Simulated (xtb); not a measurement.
O$_{2}$Si, charge +2, singlet, at a GFN2-xTB geometry of the parent state (a state made from the parent by changing its charge). The singlet is imposed, not found to be the ground state: the two electrons are taken from a nearly degenerate π pair, so a triplet may lie lower.

Here is a job for xtb.
```
$ xtb mol.xyz --gfn 2 --chrg 2 --uhf 0 --json

# file mol.xyz
3

O     -1.48961561     0.17688023    -0.04245102
Si    -0.00491603    -0.05453814     0.03992787
O      1.49821866    -0.08143848    -0.02742276
```

Q: What does this run give for the HOMO-LUMO gap, partial charges in atom order, total energy?

A: 
```
Property                                            Value
-----------------------------  --------------------------
HOMO-LUMO gap                                     0.94 eV
partial charges in atom order  O1 0.65, Si2 0.71, O3 0.65
total energy                                 -8.336055 Ha
```
